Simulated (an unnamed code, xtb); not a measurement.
## C5H7ClS: 9 structures ranked

9 gas-phase structures of C5H7ClS, from a drawn sample of its isomers (lower ones may exist). Each was relaxed with GFN2-xTB; where two conformers were screened, the lower at r2SCAN-D4/def2-SVP is listed:

A. `S=C1CC[C@H](Cl)C1`, a singlet
B. `Cl/C=C/C1CSC1`, a singlet
C. `C=C(Cl)C1CSC1`, a singlet
D. `CC(=S)C1(Cl)CC1`, a singlet
E. `S=C1CCC[C@@H]1Cl`, a singlet
F. `CC(=S)/C=C(\C)Cl`, a singlet
G. `CCC(=S)/C=C\Cl`, a singlet
H. `CC(=S)/C(C)=C/Cl`, a singlet
I. `CC(=S)/C=C/CCl`, a singlet

Q: Make a reasoned guess at their ranking by r2SCAN-D4/def2-SVP single-point energy.

A: Calculated order at r2SCAN-D4/def2-SVP: A (0.0), E (11.4), H (54.0), F (64.0), I (70.2), G (78.3), D (87.1), C (107.2), B (119.2) kJ/mol.

Energies above the lowest of each column, in kJ/mol; the last columns are at PBE-D3(BJ)/def2-SVP geometries and were run for some of them only (a dash: not run or not comparable):

```csv
structure,GFN2-xTB,HF/STO-3G,r2SCAN-D4/def2-SVP,PBE-D3(BJ)/def2-SVP,CCSD(T)/def2-SVP + ΔMP2/def2-TZVPP
A,0.0,0.0,0.0,0.0,0.0
E,7.2,2.0,11.4,9.3,8.8
H,83.3,189.2,54.0,46.7,54.9
F,81.5,200.4,64.0,54.7,–
I,107.0,185.2,70.2,66.6,–
G,105.5,214.7,78.3,69.3,–
D,84.7,185.8,87.1,–,–
C,94.9,91.8,107.2,–,–
B,101.0,93.1,119.2,–,–
```

Every level run on A puts it lowest or level with the lowest. Flexible structures stand in one conformer each, not always the lowest. Frequencies (GFN2-xTB) were run for A, E, H alone. ΔMP2 is the change of the MP2 energy from the smaller to the larger basis.

Over these structures GFN2-xTB departs from r2SCAN-D4/def2-SVP by 17.3 kJ/mol on average once a common shift is removed. The r2SCAN-D4/def2-SVP energy: about 2.1 s on a shared host (unnamed code).

Hardware for the timed runs behind this: 4 threads of Arm Neoverse V1. The machines were shared, and the unnamed code was a development build.
